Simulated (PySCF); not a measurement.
C2H5BBrF (SMILES CCB(F)Br), singlet, geometry from GFN2-xTB; PBE0/6-31G, IEF-PCM(dichloromethane) run with PySCF.

Input for PySCF:
```python
from pyscf import gto, scf, dft, solvent

mol = gto.Mole()
mol.atom = '''
    B     0.62234146   -0.18634180   -0.11718449
    F     1.70783801    0.46904002   -0.46978229
    Br   -0.69131139    0.82741184    0.76286279
    C     0.45771919   -1.71913382   -0.46948084
    C     0.23831343   -1.92593642   -1.98141598
    H    -0.37611286   -2.17625533    0.06761411
    H     1.36250200   -2.26635115   -0.18863145
    H     1.06495867   -1.50400501   -2.54856663
    H    -0.68284227   -1.44519027   -2.30422001
    H     0.16894789   -2.98684232   -2.20704979
'''
mol.basis = '6-31g'
mol.verbose = 4
mol.build()

mf = dft.RKS(mol)
mf.xc = 'pbe0'
mf = mf.PCM()
mf.with_solvent.method = 'IEF-PCM'
mf.with_solvent.eps = 8.93
mf.with_solvent.r_probe = 0.5
mf.kernel()
mf.analyze()
```

What the program printed (banner, timings and long lists left out):

```
PySCF version 2.14.0

[INPUT] verbose = 4
[INPUT] num. atoms = 10
[INPUT] num. electrons = 66
[INPUT] charge = 0
[INPUT] spin (= nelec alpha-beta = 2S) = 0
[INPUT] symmetry False subgroup None
[INPUT] Mole.unit = angstrom
[INPUT] Symbol           X                Y                Z      unit          X                Y                Z       unit  Magmom
[...]
nuclear repulsion = 301.855821011077
number of shells = 41
number of NR pGTOs = 198
number of NR cGTOs = 73
basis = 6-31g
ecp = {}

******** <class 'pyscf.solvent._attach_solvent.PCMRKS'> ********
method = PCMRKS
initial guess = minao
damping factor = 0
level_shift factor = 0
DIIS = <class 'pyscf.scf.diis.CDIIS'>
diis_start_cycle = 1
diis_space = 8
diis_damp = 0
SCF conv_tol = 1e-09
SCF conv_tol_grad = None
SCF max_cycles = 50
direct_scf = True
direct_scf_tol = 1e-13
XC library pyscf.dft.libxc version 7.1.2
    S. Lehtola, C. Steigemann, M. J. T. Oliveira, and M. A. L. Marques,  SoftwareX 7, 1–5 (2018)
XC functionals = pbe0
    C. Adamo and V. Barone,  J. Chem. Phys. 110, 6158 (1999)
    M. Ernzerhof and G. E. Scuseria,  J. Chem. Phys. 110, 5029 (1999)
radial grids:
    Treutler-Ahlrichs [JCP 102, 346 (1995); DOI:10.1063/1.469408] (M4) radial grids

becke partition: Becke, JCP 88, 2547 (1988); DOI:10.1063/1.454033
pruning grids: <function nwchem_prune>
grids dens level: 3
symmetrized grids: False
atomic radii adjust function: <function treutler_atomic_radii_adjust>
small_rho_cutoff = 0
******** <class 'pyscf.solvent.pcm.PCM'> (In testing) ********

WARN: PCM is an experimental feature. It is still in testing.
Features and APIs may be changed in the future.

lebedev_order = 29 (302 grids per sphere)
eps = 8.93
frozen = False
Set gradient conv threshold to 3.16228e-05
Initial guess from minao.
tot grids = 126008
PCM E_diel = -0.000189412204680966
Solvent Energy = -0.000189412204680966
init E= -2776.57482277176
[...]
PCM E_diel = -0.00235560193399049
Solvent Energy = -0.00235560193399049
cycle= 1 E= -2777.15621172237  delta_E= -0.581  |g|= 0.56  |ddm|= 2.82
[...]
PCM E_diel = -0.000845791819212473
Solvent Energy = -0.000845791819212473
cycle= 2 E= -2777.11412329251  delta_E= 0.0421  |g|= 0.768  |ddm|= 1.08
[...]
PCM E_diel = -0.00129142903699202
Solvent Energy = -0.00129142903699202
cycle= 3 E= -2777.21849842637  delta_E= -0.104  |g|= 0.0878  |ddm|= 0.603
[...]
PCM E_diel = -0.0012559719498299
Solvent Energy = -0.0012559719498299
cycle= 4 E= -2777.21996133611  delta_E= -0.00146  |g|= 0.014  |ddm|= 0.095
[...]
PCM E_diel = -0.00126530785815882
Solvent Energy = -0.00126530785815882
cycle= 5 E= -2777.22000162881  delta_E= -4.03e-05  |g|= 0.0035  |ddm|= 0.0155
[...]
PCM E_diel = -0.00125982775603547
Solvent Energy = -0.00125982775603547
cycle= 6 E= -2777.22000430673  delta_E= -2.68e-06  |g|= 0.000789  |ddm|= 0.0047
[...]
PCM E_diel = -0.00126057418290752
Solvent Energy = -0.00126057418290752
cycle= 7 E= -2777.22000443208  delta_E= -1.25e-07  |g|= 0.00016  |ddm|= 0.000928
[...]
PCM E_diel = -0.00126031457413701
Solvent Energy = -0.00126031457413701
cycle= 8 E= -2777.22000444046  delta_E= -8.37e-09  |g|= 3.82e-05  |ddm|= 0.000338
[...]
PCM E_diel = -0.00126041353872123
Solvent Energy = -0.00126041353872123
cycle= 9 E= -2777.22000444094  delta_E= -4.83e-10  |g|= 6.55e-06  |ddm|= 7.94e-05
[...]
PCM E_diel = -0.00126037717092993
Solvent Energy = -0.00126037717092993
Extra cycle  E= -2777.22000444092  delta_E= 2e-11  |g|= 7.48e-06  |ddm|= 2.11e-05
converged SCF energy = -2777.22000444092
**** SCF Summaries ****
Total Energy =                       -2777.220004440918274
Nuclear Repulsion Energy =             301.855821011076785
One-electron Energy =                -4461.927072396657422
Two-electron Energy =                 1382.852507321833627
Two-electron Coulomb Energy =         1501.062798581838706
DFT Exchange-Correlation Energy =     -118.210291260005022
HOMO-LUMO gap [eV] =                     7.847365435207782
**** MO energy ****
[...]
 ** Mulliken pop on meta-lowdin orthogonal AOs  **
 ** Mulliken pop  **
 ** Mulliken atomic charges  **
charge of    0B =      0.29513
charge of    1F =     -0.23250
charge of    2Br =     -0.04622
charge of    3C =     -0.31148
charge of    4C =     -0.32125
charge of    5H =      0.12714
charge of    6H =      0.13453
charge of    7H =      0.11657
charge of    8H =      0.11537
charge of    9H =      0.12271
Dipole moment(X, Y, Z, Debye): -0.04207, -2.07871, -0.69053
```
